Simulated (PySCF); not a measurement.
A species of formula C8H7F3O has this rotational fingerprint, computed with PBE0/pcSseg-1 in PySCF (dipole) on a GFN2-xTB geometry, gas phase:

* Rotational constants: A = 1874, B = 631.1, C = 579.6 MHz
* Dipole components: |μa| = 0.50 D, |μb| = 0.02 D, |μc| = 1.32 D
* Inertial defect: -198.63 u·Å²
* κ: -0.92

Task: Which candidate fits, each taken in the one conformer that was computed?
A. `[OH:1][c:2]1[cH:3][cH:4][c:5]([CH2:6][C:7]([F:8])([F:9])[F:10])[cH:11][cH:12]1` with H–O1–C2–C3 1°, C4–C5–C6–C7 -86°
B. `[OH:1][C@@H:2]([c:3]1[cH:4][cH:5][cH:6][cH:7][cH:8]1)[C:9]([F:10])([F:11])[F:12]` with H–O1–C2–C3 -177°, O1–C2–C3–C4 32° (CF3CH(OH)Ph)
C. `[CH2:1]=[C:2]1[CH:3]=[C:4]([C:5]([F:6])([F:7])[F:8])/[C:9]1=[CH:10]\[O:11][CH3:12]` with C9–C10–O11–C12 180°
D. `[F:1][C:2]([F:3])([F:4])[O:5][C:6]1=[CH:7][CH:8]=[CH:9][CH2:10][CH:11]=[CH:12]1` with C2–O5–C6–C7 6°, C6–C7–C8–C9 -34°, C8–C9–C10–C11 70°, C9–C10–C11–C12 -70°, O5–C6–C12–C11 -153°
E. `[O:1]=[C:2]1[CH:3]=[CH:4][C@H:5]([C:6]([F:7])=[C:8]([F:9])[F:10])[CH2:11][CH2:12]1` with C4–C5–C6–F7 -62°, O1–C2–C3–C4 180°, C3–C4–C5–C6 147°, C4–C5–C11–C12 -53°, C5–C11–C12–C2 58°

Result: B. It is O[C@@H](c1ccccc1)C(F)(F)F, a near-prolate asymmetric top, point group C1. The candidates at the same level (rigid rotor, commonest isotopes):

| SMILES | A (MHz) | B (MHz) | C (MHz) | μa (D) | μb (D) | μc (D) | Δ (u·Å²) | point group | rotor |
| --- | --- | --- | --- | --- | --- | --- | --- | --- | --- |
| O[C@@H](c1ccccc1)C(F)(F)F | 1874 | 631.1 | 579.6 | 0.50 | 0.02 | 1.32 | -198.63 | C1 | near-prolate asymmetric top |
| O=C1C=C[C@H](C(F)=C(F)F)CC1 | 2386 | 444.8 | 431.8 | 1.91 | 1.18 | 0.28 | -177.48 | C1 | near-prolate asymmetric top |
| FC(F)(F)OC1=CC=CCC=C1 | 2245 | 551.8 | 496.1 | 3.28 | 0.01 | 0.27 | -122.12 | C1 | near-prolate asymmetric top |
| Oc1ccc(CC(F)(F)F)cc1 | 2486 | 475.8 | 448.7 | 1.81 | 1.25 | 1.54 | -139.06 | – | near-prolate asymmetric top |
| C=C1C=C(C(F)(F)F)/C1=C\OC | 1000 | 848.3 | 500.6 | 3.71 | 0.59 | 0.00 | -91.32 | Cs | asymmetric top |

`FC(F)(F)OC1=CC=CCC=C1` has A 20 % too high; `Oc1ccc(CC(F)(F)F)cc1` has A 33 % too high; `O=C1C=C[C@H](C(F)=C(F)F)CC1` has B 30 % too low; `C=C1C=C(C(F)(F)F)/C1=C\OC` has A 47 % too low. No structure here is proved a minimum.

Run times: 5 timed runs behind this (PBE0/pcSseg-1 NMR shielding; inputs of 19 atoms) took 48 to 55 s of wall time each (median 53 s), on one thread (processor not recorded).
